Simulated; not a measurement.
All-electron atom: Ir6+ in [Xe] 4f13 5d4 (not the ground configuration).

Method: scalar-relativistic Kohn-Sham, r2SCAN, spin-polarised, spherical densities, finite nucleus; open shells are filled with parallel spins first (spin-orbit coupling, left out, can overturn this in heavy ions); meta-GGA in the generalised Kohn-Sham scheme; Fermi nuclear charge, rms radius 5.4032 fm; computed with a radial shooting solver on a logarithmic mesh with Libxc functionals.

Energy parts (hartree):
| part | energy |
|---|---|
| total | -17815.2311 |
| kinetic | 19800.8593 |
| electron-nucleus | -43958.0792 |
| Hartree | 6685.2585 |
| exchange-correlation | -343.2696 |

Orbitals (lengths in bohr, moments of r in powers of bohr):
| orbital | occ. | eigenvalue (hartree) | <1/r> | <r^2> |
|---|---|---|---|---|
| 1s up | 1 | -2803.765 | 92.15 | 0.0004197 |
| 1s down | 1 | -2803.766 | 92.15 | 0.0004197 |
| 2s up | 1 | -494.4448 | 21.60 | 0.006417 |
| 2s down | 1 | -494.4228 | 21.60 | 0.006417 |
| 2p up | 3 | -429.9694 | 19.36 | 0.005366 |
| 2p down | 3 | -429.9520 | 19.36 | 0.005365 |
| 3s up | 1 | -118.8241 | 8.017 | 0.04141 |
| 3s down | 1 | -118.7860 | 8.019 | 0.04140 |
| 3p up | 3 | -99.88638 | 7.345 | 0.04240 |
| 3p down | 3 | -99.84619 | 7.347 | 0.04238 |
| 3d up | 5 | -78.98521 | 6.915 | 0.03519 |
| 3d down | 5 | -78.94520 | 6.916 | 0.03517 |
| 4s up | 1 | -28.36137 | 3.425 | 0.2011 |
| 4s down | 1 | -28.28457 | 3.422 | 0.2013 |
| 4p up | 3 | -22.10141 | 3.107 | 0.2287 |
| 4p down | 3 | -22.02885 | 3.104 | 0.2289 |
| 4d up | 5 | -14.37668 | 2.782 | 0.2611 |
| 4d down | 5 | -14.30171 | 2.780 | 0.2611 |
| 4f up | 7 | -5.80162 | 2.357 | 0.3296 |
| 4f down | 6 | -5.71687 | 2.360 | 0.3268 |
| 5s up | 1 | -6.88286 | 1.407 | 1.023 |
| 5s down | 1 | -6.74208 | 1.419 | 1.011 |
| 5p up | 3 | -5.18359 | 1.222 | 1.308 |
| 5p down | 3 | -5.01671 | 1.235 | 1.288 |
| 5d up | 4 | -3.12493 | 0.9618 | 2.033 |
| 5d down | 0 | -2.92180 | 0.9724 | 2.020 |

The highest occupied level is 5d up at -85.034 eV. Spin moment in Bohr magnetons: 5. The density falls to 0.001 e/bohr^3 at r = 2.81 bohr. The spin density at the nucleus is -28.82 e/bohr^3 (1s -0.04, 2s -5.95, 3s -9.49, 4s 14.28, 5s -27.61). The electron density at the nucleus is 1.947e+06 e/bohr^3 (large components only).

Cost: the calculation behind this took 0.31 s of wall time on one thread (processor not recorded).
